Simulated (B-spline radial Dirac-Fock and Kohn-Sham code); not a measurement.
3d5/2 emission of Th²⁺

System: the Th²⁺ ion, configuration [Rn] 5f1 6d1, inside a Watson sphere of charge -2 and radius 3 Å (a model of the Madelung potential; inside it an electron's potential energy is raised by 9.6 eV).

Input of the calculation (task.json; shells as n, l, electrons):

```json
{"items": [{
  "Z": 90,
  "q": 2,
  "cfg": [[1, 0, 2], [2, 0, 2], [2, 1, 6], [3, 0, 2], [3, 1, 6], [3, 2, 10], [4, 0, 2], [4, 1, 6], [4, 2, 10], [4, 3, 14], [5, 0, 2], [5, 1, 6], [5, 2, 10], [5, 3, 1], [6, 0, 2], [6, 1, 6], [6, 2, 1]],
  "A": 232,
  "rrms": 5.7848,
  "watson": [-2, 3.0],
  "do": ["binding", "quiet", "decay"],
  "holes": ["K", "L1", "L2", "L3", "M1", "M2", "M3", "M4", "M5", "N1", "N2", "N3", "N4", "N5", "N6", "N7"]
}]}
```

Run with: `python xray_run.py task.json out`

Level of theory: one-electron (LDA, Dirac) transition rates at Dirac-Fock energies; a radial finite-basis atomic code.

```
 line  multipole  energy (eV)  rate (s⁻¹)  share (%)
  Mζ1         E1       2360.7    6.09e+12       2.80
  Mα2         E1       2989.5    1.01e+13       4.66
  Mα1         E1       2998.8    1.99e+14       91.2
M5-O3         E1       3144.5    1.37e+12      0.631
M5-P3         E1       3315.0    2.36e+11      0.109
M5-O7         E1       3334.5    1.10e+12      0.506
```

The listed lines hold 99.9 % of the radiative rate. The radiative width is 0.143 eV in the length form and 0.144 eV in the velocity form; the two differ because the transition energies are not eigenvalue differences of the potential that gave the orbitals.
